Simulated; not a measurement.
[Mn(bpy)2]2+ (C₂₀H₁₆MnN₄²⁺). Total charge 2; quartet. Geometry r2SCAN-D4/def2-SVP.

```xyz
41

Mn    0.014    0.033   -0.003
N    -1.486   -0.825   -0.948
C    -2.221   -1.855   -0.464
C    -3.392   -2.281   -1.077
C    -3.828   -1.628   -2.236
C    -3.092   -0.547   -2.722
C    -1.931   -0.148   -2.055
C    -1.113    1.008   -2.414
C    -1.227    1.735   -3.602
C    -0.357    2.796   -3.846
C     0.627    3.102   -2.898
C     0.692    2.351   -1.731
N    -0.168    1.338   -1.476
H    -1.848   -2.342    0.442
H    -3.951   -3.118   -0.651
H    -4.742   -1.947   -2.745
H    -3.434    0.000   -3.603
H    -1.980    1.459   -4.343
H    -0.433    3.370   -4.774
H     1.341    3.913   -3.060
H     1.454    2.555   -0.973
N     0.785   -1.494    0.973
C     0.819   -2.769    0.515
C     1.555   -3.763    1.149
C     2.281   -3.439    2.301
C     2.273   -2.122    2.760
C     1.533   -1.156    2.072
C     1.500    0.267    2.399
C     2.002    0.832    3.575
C     1.873    2.204    3.788
C     1.228    2.986    2.822
C     0.753    2.373    1.669
N     0.899    1.046    1.444
H     0.240   -2.985   -0.387
H     1.552   -4.778    0.744
H     2.861   -4.202    2.827
H     2.862   -1.840    3.635
H     2.473    0.200    4.330
H     2.258    2.658    4.706
H     1.091    4.062    2.959
H     0.235    2.951    0.898
```

Single mean-field runs in def2-TZVP are fitted with def2-universal-jkfit. At HF/STO-3G, r2SCAN-D4/def2-TZVP the charge 2 quartet is spin-contaminated (final ⟨S²⟩ up to 7.05, 3.75 for a pure state). At PBE0-D4/def2-TZVP a sextet of charge 2 lies 1.24 eV below the quartet, each at its own geometry.

(1) Estimate the α-spin orbital energies around the gap (eV) with HF/STO-3G, PBE-D4/def2-TZVP, r2SCAN-D4/def2-TZVP, PBE0-D4/def2-TZVP, BHLYP-D4/def2-TZVP.

## Answers

(1) 
```
orbital  HF/STO-3G  PBE-D4/def2-TZVP  r2SCAN-D4/def2-TZVP  PBE0-D4/def2-TZVP  BHLYP-D4/def2-TZVP
 HOMO−5     -17.10            -13.52               -14.03             -14.36              -15.91
 HOMO−4     -16.10            -12.96               -13.40             -14.24              -15.58
 HOMO−3     -15.80            -12.84               -13.31             -13.98              -15.49
 HOMO−2     -15.67            -12.71               -12.85             -13.75              -15.27
 HOMO−1     -15.21            -12.65               -12.80             -13.50              -14.18
   HOMO     -14.68            -12.11               -12.52             -13.49              -14.13
   LUMO      -4.25             -9.85                -9.83              -8.85               -7.87
 LUMO+1      -1.85             -9.49                -9.42              -8.42               -7.45
 LUMO+2      -1.82             -9.21                -9.13              -7.57               -6.51
 LUMO+3      -0.86             -8.48                -8.32              -7.55               -6.43
 LUMO+4      -0.44             -8.45                -8.28              -7.45               -6.34
 LUMO+5       0.75             -8.42                -8.25              -7.28               -6.13
 β HOMO      -9.77            -10.72               -10.69             -11.94              -13.88
 β LUMO      -3.55            -10.37                -9.78              -8.97               -7.90
```

Run times: 5 timed runs behind this (inputs of 41 atoms) took 2.7 to 18 s of wall time each (median 16 s), on one NVIDIA H100 GPU, with 2 threads of AMD EPYC 7R13. Among them: PBE-D4/def2-TZVP single point, 13 s; r2SCAN-D4/def2-TZVP single point, 16 s; PBE0-D4/def2-TZVP single point, 18 s; BHLYP-D4/def2-TZVP single point, 18 s. Launch command: `dft run in.yaml --threads 2 --pin off --events-out ev --progress --plain --max-ram 22528MiB --backend cuda --devices 0, --max-vram 18GiB`. The times give a sense of scale, and aren't a controlled comparison. The hosts and some GPUs were shared, and the program was a development build.
